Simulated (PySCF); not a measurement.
Compound: B(OCMe2)F3, C₃H₆BF₃O.
Bonds: B1–O2, B1–F12, B1–F13, B1–F14, O2–C3, C3–C4, C3–C5. Hydrogens: H6, H7, H8 on C4; H9, H10, H11 on C5.

Method: PBE0-D3(BJ)/def2-SVP geometry optimisation, gas phase in PySCF; density fitting, grid level 1; the optimiser is geomeTRIC in internal coordinates, started from a GFN2-xTB structure with every atom displaced at random (about 0.03 Å).

Step 3: E = -14063.2514 eV
```
atom  x, y, z in Å  |  force x, y, z in eV/Å
B1     -0.4867   -1.0331   -1.8334   -0.214   0.235  -0.196
O2     -0.4373   -0.9940   -0.1798    0.086   0.063   0.777
C3     -0.0090   -0.0568    0.5080    0.055   0.167  -0.584
C4     -0.0228   -0.1197    1.9943    0.120  -0.353  -0.017
C5      0.5322    1.1726   -0.1294    0.006   0.062  -0.119
H6      1.0147    0.0215    2.3802   -0.460  -0.077  -0.158
H7     -0.6327    0.7104    2.3827    0.054   0.096  -0.024
H8     -0.4523   -1.0667    2.3402    0.099  -0.077   0.053
H9     -0.2479    1.5990   -0.7885    0.185  -0.120   0.072
H10     1.3748    0.8850   -0.7869   -0.180   0.064   0.064
H11     0.8493    1.9041    0.6175    0.094   0.108   0.038
F12     0.8148   -0.9758   -2.2100    0.297  -0.069   0.031
F13    -1.1896    0.0916   -2.1590   -0.118   0.124   0.007
F14    -1.1269   -2.1819   -2.0928   -0.024  -0.222   0.056
```

Step 4: E = -14063.2670 eV
```
atom  x, y, z in Å  |  force x, y, z in eV/Å
B1     -0.4884   -1.0276   -1.7984   -0.234   0.255   0.113
O2     -0.4290   -0.9804   -0.1454   -0.070  -0.135  -0.297
C3      0.0104   -0.0251    0.4951   -0.070  -0.030   0.231
C4     -0.0359   -0.1500    1.9742    0.005   0.233   0.096
C5      0.5456    1.1998   -0.1578    0.024   0.035   0.242
H6      0.9767   -0.0225    2.3851    0.035   0.020   0.062
H7     -0.6514    0.6704    2.3802    0.054   0.007   0.026
H8     -0.4596   -1.1159    2.2758    0.050   0.016  -0.060
H9     -0.2348    1.6028   -0.8193    0.004   0.002  -0.015
H10     1.3730    0.9047   -0.8198    0.018  -0.009  -0.030
H11     0.8727    1.9536    0.5693    0.008  -0.066  -0.009
F12     0.8237   -0.9777   -2.1534    0.067  -0.023  -0.153
F13    -1.1957    0.1108   -2.1122    0.099  -0.319  -0.094
F14    -1.1269   -2.1866   -2.0302    0.010   0.014  -0.112
```

Q: Estimate the geometry and energy of step 5. (The exact step hangs on the optimiser's Hessian estimate; all steps are aligned on step 4, rigid shifts and turns removed.)

A: E = -14063.2835 eV, largest force 0.135 eV/Å
```
atom  x, y, z in Å  |  force x, y, z in eV/Å
B1     -0.5052   -1.0267   -1.8209    0.034  -0.109  -0.073
O2     -0.4333   -0.9781   -0.1592   -0.062   0.072   0.038
C3      0.0009   -0.0302    0.5018    0.009  -0.072  -0.029
C4     -0.0412   -0.1350    1.9830    0.090   0.028   0.045
C5      0.5580    1.1913   -0.1347    0.018  -0.006  -0.008
H6      0.9782   -0.0060    2.3877   -0.078  -0.010  -0.021
H7     -0.6439    0.6958    2.3850    0.005  -0.002   0.006
H8     -0.4606   -1.0975    2.2970   -0.001  -0.002  -0.001
H9     -0.2091    1.6092   -0.8044    0.000   0.025   0.002
H10     1.3853    0.8876   -0.7959   -0.012   0.001   0.009
H11     0.8935    1.9321    0.5997   -0.010  -0.005  -0.004
F12     0.8029   -0.9329   -2.1951    0.027   0.023  -0.007
F13    -1.2556    0.0631   -2.1497   -0.008   0.063   0.040
F14    -1.0895   -2.2164   -2.0511   -0.011  -0.008   0.002
```

The energy changes by -0.0165 eV. The first-order estimate −F·Δx gives -0.0381 eV and the mean of the old and new forces, exact on a quadratic surface, -0.0179 eV. The step makes an angle of 71° with the force vector and moves no atom by more than 0.085 Å.

The cost below is that of the whole optimisation. Hardware: an Intel Xeon at 2.50 GHz with one thread, on a shared host. Cost: 4.8 min wall, 3.8 min CPU, 0.55 GiB resident at most.
